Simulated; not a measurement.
A relaxation, step by step

CH4BrClSi, closed shell, PBE0-D4/def2-TZVP. Settings:

```yaml
hamiltonian: {xc: pbe0, dispersion: d4}
relax: {f_tol: 0.005, max_steps: 200}
```

Start, a step off a saddle point along its unstable mode:

```xyz
8
angstrom
Si -0.6816 0.4552 0.7417
Br -0.2008 -1.5458 -2.1027
C 0.9080 0.5492 0.3095
H 0.2337 -0.7283 -1.1566
H -1.8144 1.1002 -0.0278
Cl -1.4229 -1.0559 1.8632
H 1.2749 1.3386 -0.3573
H 1.7032 -0.1133 0.7300
```

```tsv
step	energy less the last (meV)	largest force component (eV/Å)
1	446.7	3.122
2	69.5	1.035
3	27.9	0.301
4	22.9	0.158
5	17.5	0.065
6	13.2	0.061
7	6.2	0.225
8	2.5	0.103
9	1.1	0.042
10	0.3	0.046
11	0.1	0.019
12	0.0	0.010
13	0.0	0.007
14	0.0	0.004
```

Step 2, positions (Å) and forces (eV/Å):

```json
{"atom": "Si1", "x": "-0.706", "y": "0.436", "z": "0.732", "Fx": "-0.862", "Fy": "-0.056", "Fz": "-0.074"}
{"atom": "Br2", "x": "-0.232", "y": "-1.666", "z": "-2.252", "Fx": "-0.343", "Fy": "-0.664", "Fz": "-0.766"}
{"atom": "C3", "x": "0.920", "y": "0.580", "z": "0.351", "Fx": "1.035", "Fy": "-0.102", "Fz": "-0.129"}
{"atom": "H4", "x": "0.267", "y": "-0.795", "z": "-1.259", "Fx": "0.375", "Fy": "0.592", "Fz": "0.677"}
{"atom": "H5", "x": "-1.799", "y": "1.169", "z": "0.040", "Fx": "0.180", "Fy": "-0.062", "Fz": "0.243"}
{"atom": "Cl6", "x": "-1.427", "y": "-1.040", "z": "1.915", "Fx": "0.007", "Fy": "0.103", "Fz": "0.006"}
{"atom": "H7", "x": "1.276", "y": "1.363", "z": "-0.315", "Fx": "-0.118", "Fy": "-0.025", "Fz": "0.096"}
{"atom": "H8", "x": "1.701", "y": "-0.048", "z": "0.788", "Fx": "-0.273", "Fy": "0.214", "Fz": "-0.054"}
```

Step 5, positions (Å) and forces (eV/Å):

```json
{"atom": "Si1", "x": "-0.731", "y": "0.438", "z": "0.737", "Fx": "0.011", "Fy": "0.017", "Fz": "-0.045"}
{"atom": "Br2", "x": "-0.174", "y": "-1.743", "z": "-2.330", "Fx": "0.065", "Fy": "0.040", "Fz": "0.041"}
{"atom": "C3", "x": "0.910", "y": "0.572", "z": "0.334", "Fx": "0.039", "Fy": "-0.023", "Fz": "-0.036"}
{"atom": "H4", "x": "0.338", "y": "-0.838", "z": "-1.308", "Fx": "-0.059", "Fy": "-0.026", "Fz": "-0.027"}
{"atom": "H5", "x": "-1.814", "y": "1.254", "z": "0.163", "Fx": "0.026", "Fy": "-0.001", "Fz": "0.038"}
{"atom": "Cl6", "x": "-1.458", "y": "-1.005", "z": "1.949", "Fx": "-0.007", "Fy": "0.003", "Fz": "0.009"}
{"atom": "H7", "x": "1.248", "y": "1.380", "z": "-0.307", "Fx": "-0.045", "Fy": "-0.026", "Fz": "0.017"}
{"atom": "H8", "x": "1.681", "y": "-0.058", "z": "0.763", "Fx": "-0.031", "Fy": "0.016", "Fz": "0.003"}
```

Step 10, positions (Å) and forces (eV/Å):

```csv
atom,x,y,z,Fx,Fy,Fz
Si1,-0.779,0.486,0.831,-0.014,-0.007,-0.019
Br2,0.247,-1.716,-2.447,-0.001,0.014,0.014
C3,0.812,0.471,0.246,-0.035,0.020,-0.031
H4,0.347,-0.806,-1.306,0.005,-0.020,-0.015
H5,-1.839,1.394,0.368,-0.008,0.015,0.004
Cl6,-1.497,-0.878,2.133,-0.005,-0.007,0.021
H7,1.134,1.250,-0.438,0.012,0.011,0.011
H8,1.574,-0.202,0.613,0.046,-0.025,0.014
```

Last step (14):

```
8
angstrom
Si -0.7819 0.4851 0.8300
Br 0.2512 -1.7202 -2.4532
C 0.8085 0.4703 0.2431
H 0.3561 -0.8148 -1.3110
H -1.8399 1.4021 0.3774
Cl -1.4999 -0.8751 2.1378
H 1.1321 1.2551 -0.4327
H 1.5740 -0.2027 0.6088
```

Hardware: 4 CPU threads of an Intel Xeon Platinum 8488C, shared host. Wall time about 38 s.
